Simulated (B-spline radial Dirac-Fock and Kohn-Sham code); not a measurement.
## No²⁶⁺: scattering cross sections and density moments

System: No²⁶⁺ in the configuration [Xe] 4f14 5d8.

Input of the calculation (task.json; shells as n, l, electrons):

```json
{"items": [{
  "Z": 102,
  "q": 26,
  "cfg": [[1, 0, 2], [2, 0, 2], [2, 1, 6], [3, 0, 2], [3, 1, 6], [3, 2, 10], [4, 0, 2], [4, 1, 6], [4, 2, 10], [4, 3, 14], [5, 0, 2], [5, 1, 6], [5, 2, 8]],
  "A": 259,
  "rrms": 5.8989,
  "do": ["scatter"],
  "s": [0.0, 0.05, 0.1, 0.15, 0.2, 0.25, 0.3, 0.35, 0.4, 0.45, 0.5, 0.6, 0.7, 0.8, 0.9, 1.0, 1.1, 1.2, 1.4, 1.6, 1.8, 2.0, 2.5, 3.0, 3.5, 4.0, 5.0, 6.0],
  "pz": [0, 0.1, 0.2, 0.3, 0.4, 0.5, 0.6, 0.8, 1.0, 1.2, 1.4, 1.6, 1.8, 2.0, 2.5, 3.0, 4.0, 5.0, 7.0, 10.0, 15.0, 20.0, 30.0, 40.0, 60.0, 100.0],
  "hv_scatter": [8047.8, 10000, 17479.3, 30000, 50000, 100000, 200000, 500000]
}]}
```

Command: `python xray_run.py task.json out`

Calculated with a B-spline atomic structure program, using Dirac-Fock orbitals of the configuration average with a finite nucleus.

- Sum of ⟨r⟩: 21.76 bohr
- Sum of ⟨r²⟩: 10.19 bohr²
- Sum of ⟨1/r⟩: 932.08 per bohr
- Langevin diamagnetic susceptibility: -8.07 × 10⁻⁶ cm³/mol
- Lamb shielding (α²/3)Σ⟨1/r⟩: 16540 ppm

Coherent scattering is the Thomson cross section weighted by f₀², without anomalous dispersion; incoherent scattering is Klein-Nishina weighted by S. The Lamb formula is the non-relativistic shielding expression. Electron correlation is left out.

```tsv
hν (keV)	coherent (b)	incoherent (b)	incoherent per electron (b)
8.0478	2737	5.428	0.0714
10	2388	7.171	0.0943
17.4793	1463	13.00	0.171
30	768.6	19.27	0.254
50	379.8	24.74	0.325
100	127.6	28.46	0.375
200	39.19	27.16	0.357
500	7.447	21.02	0.277
```

Incoherent scattering overtakes coherent scattering between 200 and 500 keV.
